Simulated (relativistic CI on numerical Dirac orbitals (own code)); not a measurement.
# Line list: Electric-dipole lines, Rn⁴³⁺

Computed by Dirac-Coulomb-Breit CI, separate exchange-only KLI orbitals for each configuration, model QED, unscaled Slater integrals (own radial code, finite nucleus).

Configuration list (outside the closed core [Ar] 3d10): 4s²4p⁶4d⁷, 4s²4p⁶4d⁶4f, 4s²4p⁵4d⁸, 4s4p⁶4d⁸, 4s²4p⁵4d⁷4f, 4s4p⁶4d⁷4f, 4s²4p⁶4d⁶5s, 4s²4p⁶4d⁵4f5s, 4s²4p⁶4d⁶5p, 4s²4p⁵4d⁷5s, 4s²4p⁶4d⁶5f, 4p⁶4d⁸4f, 4s²4p⁶4d⁵5s5p, 4s²4p⁶4d⁶6s, 4s4p⁶4d⁷5s, 4p⁶4d⁹, 4p⁵4d¹⁰, 4p⁵4d⁹4f, 4s²4p⁶4d⁵5s², 4s²4p⁶4d⁴4f5s², 4s²4p⁵4d⁵4f5s², 4s4p⁶4d⁵4f5s², 4p⁶4d⁸5s, 4p⁵4d⁹5s, 4p⁵4d⁸4f5s, 4p⁶4d⁷5s², 4p⁶4d⁶4f5s², 4p⁵4d⁸5s², 4p⁵4d⁷4f5s². Double excitations out of closed p, d and f shells are left out; levels of such configurations are missing from the list, as are those of other unlisted configurations, and high levels can miss mixing partners.

```tsv
λ vac (Å)	Lower	Upper	A (s⁻¹)	log gf	S velocity/length
28.387	4s²4p⁶4d⁷ ²H11/2 [9]	4s²4p⁵4d⁸ ²G°9/2 [396]	5.98e+12	0.86	0.90
36.548	4s²4p⁶4d⁷ ⁴F7/2 [4]	4s²4p⁶4d⁶4f ⁴F°7/2 [330]	3.24e+12	0.72	0.78
36.585	4s²4p⁶4d⁷ ⁴F9/2 [1]	4s²4p⁶4d⁶4f ²F°7/2 [221]	3.93e+12	0.80	0.74
36.612	4s²4p⁶4d⁷ ⁴F9/2 [1]	4s²4p⁶4d⁶4f ⁴F°9/2 [219]	4.50e+12	0.96	0.77
36.620	4s²4p⁶4d⁷ ⁴F9/2 [1]	4s²4p⁶4d⁶4f ⁴D°7/2 [218]	2.10e+12	0.53	0.74
36.652	4s²4p⁶4d⁷ ⁴F9/2 [1]	4s²4p⁶4d⁶4f ⁴G°11/2 [217]	3.23e+12	0.89	0.81
36.687	4s²4p⁶4d⁷ ²H11/2 [9]	4s²4p⁶4d⁶4f ²I°13/2 [349]	3.64e+12	1.01	0.85
36.687	4s²4p⁶4d⁷ ²P3/2 [2]	4s²4p⁶4d⁶4f ²F°5/2 [243]	3.17e+12	0.58	0.77
36.727	4s²4p⁶4d⁷ ²D5/2 [3]	4s²4p⁶4d⁶4f ²F°7/2 [257]	5.11e+12	0.92	0.78
36.733	4s²4p⁶4d⁷ ²P3/2 [2]	4s²4p⁶4d⁶4f ²P°3/2 [239]	4.34e+12	0.55	0.73
36.736	4s²4p⁶4d⁷ ²F5/2 [11]	4s²4p⁶4d⁶4f ²G°7/2 [361]	4.63e+12	0.88	0.80
36.740	4s²4p⁶4d⁷ ⁴F9/2 [5]	4s²4p⁶4d⁶4f ²G°9/2 [334]	3.71e+12	0.88	0.74
36.789	4s²4p⁶4d⁷ ²D5/2 [3]	4s²4p⁶4d⁶4f ²D°5/2 [253]	3.27e+12	0.60	0.76
36.802	4s²4p⁶4d⁷ ⁴F9/2 [1]	4s²4p⁶4d⁶4f ⁴G°11/2 [209]	1.49e+12	0.56	0.81
36.808	4s²4p⁶4d⁷ ²F7/2 [10]	4s²4p⁶4d⁶4f ²G°9/2 [356]	4.80e+12	0.99	0.81
36.850	4s²4p⁶4d⁷ ⁴F7/2 [4]	4s²4p⁶4d⁶4f ⁴G°9/2 [321]	4.65e+12	0.98	0.80
36.988	4s²4p⁶4d⁷ ²H11/2 [9]	4s²4p⁶4d⁶4f ²H°11/2 [339]	3.97e+12	0.99	0.72
37.006	4s²4p⁶4d⁷ ²H9/2 [15]	4s²4p⁶4d⁶4f ²I°11/2 [387]	5.64e+12	1.14	0.84
37.019	4s²4p⁶4d⁷ ⁴F9/2 [5]	4s²4p⁶4d⁶4f ²H°11/2 [327]	3.89e+12	0.98	0.81
37.092	4s²4p⁶4d⁷ ²G7/2 [17]	4s²4p⁶4d⁶4f ²H°9/2 [388]	4.66e+12	0.98	0.81
```

Terms are leading LS components. Brackets give the number of a level in order of energy, since labels repeat. The list gives strong lines, with weight on those to low levels, among the lowest 400 of 10512 levels, so that lines to higher ones, which can be the strongest, are missing. Levels whose partners in the same complex of configurations lie outside the list can be far off, and so can their lines. Rates are taken at the computed energies, electric ones in the length gauge. A velocity-to-length ratio far from 1 marks an uncertain rate.

At this charge energies of transitions that change n are usually good to better than 1 %, and those within a shell (Δn = 0) to a few per cent.

LS names give the leading component of a level, which can be under half, so a name can repeat, a term be missing and a line seem to break the LS rules.

The run behind this needed 8.9 s of wall time on one thread of Intel Xeon 6975P-C (Granite Rapids). The host was shared with other jobs.
